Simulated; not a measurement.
Values are calculated unless marked as measured or tabulated.
Rg, 111 electrons, occupied as [Rn] 5f14 6d10 7s1 (a chosen configuration; the ground configuration is not known). Level of theory: Dirac Kohn-Sham, LDA (Slater exchange, Perdew-Wang correlation), spin-unpolarised, spherical densities, finite nucleus; Fermi nuclear charge, rms radius 6.05 fm (estimated from 0.836 A^(1/3) + 0.57 fm) (a radial shooting solver on a logarithmic mesh with Libxc functionals).

Normalised radial functions P(r) = r R(r) (large component), r in bohr:

r,5f5/2,7s1/2,6d5/2
0.000883,0.0000,0.0453,0.0000
0.001236,0.0000,0.0523,0.0000
0.001743,0.0000,0.0588,0.0001
0.002439,0.0000,0.0633,0.0002
0.003413,0.0000,0.0639,0.0004
0.004776,0.0001,0.0575,0.0010
0.006683,0.0002,0.0410,0.0024
0.009352,0.0005,0.0117,0.0059
0.01319,0.0017,-0.0299,0.0138
0.01846,0.0052,-0.0715,0.0300
0.02583,0.0154,-0.0907,0.0606
0.03614,0.0425,-0.0581,0.1094
0.05058,0.1079,0.0322,0.1668
0.07078,0.2432,0.1187,0.1923
0.09984,0.4695,0.0818,0.1136
0.1397,0.6992,-0.0907,-0.0866
0.1955,0.7060,-0.1619,-0.2554
0.2736,0.2385,0.0575,-0.1359
0.3828,-0.6038,0.2347,0.2348
0.5357,-1.2402,-0.0344,0.3693
0.7496,-1.2119,-0.3489,-0.0247
1.057,-0.7224,-0.1052,-0.5836
1.48,-0.2811,0.4424,-0.8012
2.07,-0.0691,0.7182,-0.6645
2.897,-0.0098,0.5954,-0.4029
4.054,-0.0007,0.3120,-0.1847
5.673,0.0000,0.1007,-0.0605
8.003,0.0000,0.0170,-0.0121
11.2,0.0000,0.0014,-0.0014
15.67,0.0000,0.0000,-0.0001

5f5/2: eigenvalue -65.686 eV, 1 radial node at r = 0.303 bohr, <r> = 0.723 bohr, 90 % of the charge inside 1.09 bohr. 7s1/2: eigenvalue -8.668 eV, 6 radial nodes at r = 0.0104, 0.0456, 0.119, 0.256, 0.521, 1.13 bohr, <r> = 2.57 bohr, 90 % of the charge inside 3.80 bohr. 6d5/2: eigenvalue -5.684 eV, 3 radial nodes at r = 0.123, 0.312, 0.739 bohr, <r> = 1.94 bohr, 90 % of the charge inside 3.03 bohr.

The run behind this took 0.26 s of wall time on one thread (processor not recorded).
